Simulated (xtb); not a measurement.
C2H6AlFO, SMILES C[CH2][Al]([OH])[F]. All values are semi-empirical tight-binding results from xtb (GFN2-xTB unless named), good for trends rather than for accurate numbers. Coordinates come from a GFN2-xTB optimisation. Other conformers were not sampled.

Optimised geometry:

Bonds (Å): Al1–F2 1.659, Al1–C3 2.001, Al1–O10 1.640, C3–C4 1.529, C3–H5 1.094, C3–H6 1.094, C4–H7 1.087, C4–H8 1.087, C4–H9 1.090, O10–H11 0.945. Bond angles (°): F2–Al1–C3 119.1, F2–Al1–O10 119.0, C3–Al1–O10 121.9, Al1–C3–C4 112.7, Al1–C3–H5 109.4, Al1–C3–H6 109.6, C4–C3–H5 109.5, C4–C3–H6 110.1, H5–C3–H6 105.3, C3–C4–H7 110.8, C3–C4–H8 110.7, C3–C4–H9 110.8, H7–C4–H8 107.7, H7–C4–H9 108.4, H8–C4–H9 108.3, Al1–O10–H11 177.2.

For metal compounds this method's bond lengths and energies can be far off.

- orbital gap: 4.30 eV
- zero-point energy: 49.3 kcal/mol
- G − E(el) at 298.15 K (modified RRHO): 29.1 kcal/mol

Question: Give the atomic charges and the Wiberg bond orders between heavy atoms. (Estimate from the structure and the level; the computed values follow.)

Answer: charges (e) Al1 0.43, F2 -0.28, C3 -0.13, C4 -0.10, H5 0.05, H6 0.06, H7 0.04, H8 0.05, H9 0.04, O10 -0.47, H11 0.31. Bond orders Al1–F2 1.19, Al1–C3 1.00, C3–C4 1.01, Al1–O10 1.36.
